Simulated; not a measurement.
The numbers below are computed, except where a source is named.
Te V, 48 electrons, occupied as [Ar] 3d10 4s2 4p5 4d10 5s2 6s1 (not the ground configuration). Level of theory: Dirac Kohn-Sham, PBE, spin-unpolarised, spherical densities, point nucleus; open shells fill j = l - 1/2 first (a radial shooting solver on a logarithmic mesh with Libxc functionals).

Spin-orbit splittings of the eigenvalues, e(l+1/2) - e(l-1/2), with zeta = 2 splitting/(2l+1) and mean radii in bohr:

| shell | occ. | splitting (eV) | zeta (eV) | <r> j=l-1/2 | <r> j=l+1/2 |
|---|---|---|---|---|---|
| 2p | 6 | 274.6 | 183.0 | 0.1008 | 0.1064 |
| 3p | 6 | 51.21 | 34.14 | 0.3121 | 0.3235 |
| 3d | 10 | 10.71 | 4.285 | 0.2945 | 0.2981 |
| 4p | 5 | 9.971 | 6.647 | 0.7926 | 0.8197 |
| 4d | 10 | 1.580 | 0.6320 | 0.9280 | 0.9381 |

Time and hardware: the run behind this needed 0.17 s on one thread of Arm Neoverse N1. The host was shared with other jobs.
